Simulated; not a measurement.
H, 1 electrons, occupied as 1s1 (the NIST ground configuration).

All-electron calculation, scalar-relativistic Kohn-Sham, TASK exchange with Perdew-Wang LDA correlation, spin-unpolarised, spherical densities, finite nucleus; meta-GGA in the generalised Kohn-Sham scheme; Gaussian nuclear charge, rms radius 0.8783 fm; without spin polarisation the odd electron is poorly described. Program: a radial shooting solver on a logarithmic mesh with Libxc functionals.

Energy parts (eV):
part                   energy
total                 -12.990
kinetic                12.408
electron-nucleus      -25.973
Hartree                 8.021
exchange-correlation   -7.446

Orbitals (lengths in bohr, moments of r in powers of bohr; <r^-3> diverges for s and p1/2; r(90%) holds 90 % of the orbital's charge):
orbital,occ.,eigenvalue (eV),r(90%),<r^4>,<r^-3>
1s,1,-7.3036,2.87,31.61,-

The highest occupied level is 1s at -7.304 eV. The density falls to 0.001 e/bohr^3 at r = 2.97 bohr. The electron density at the nucleus is 0.2941 e/bohr^3 (large components only). For comparison, the ionisation energy in NIST's Atomic Spectra Database is 13.598 eV (theoretical). In exact Kohn-Sham theory the highest level is minus the ionisation energy, but local and semilocal functionals leave it too shallow, through self-interaction and a potential that decays too fast; potentials with the right tail come closer.

Run time: the calculation behind this took 0.03 s on one thread (processor not recorded).
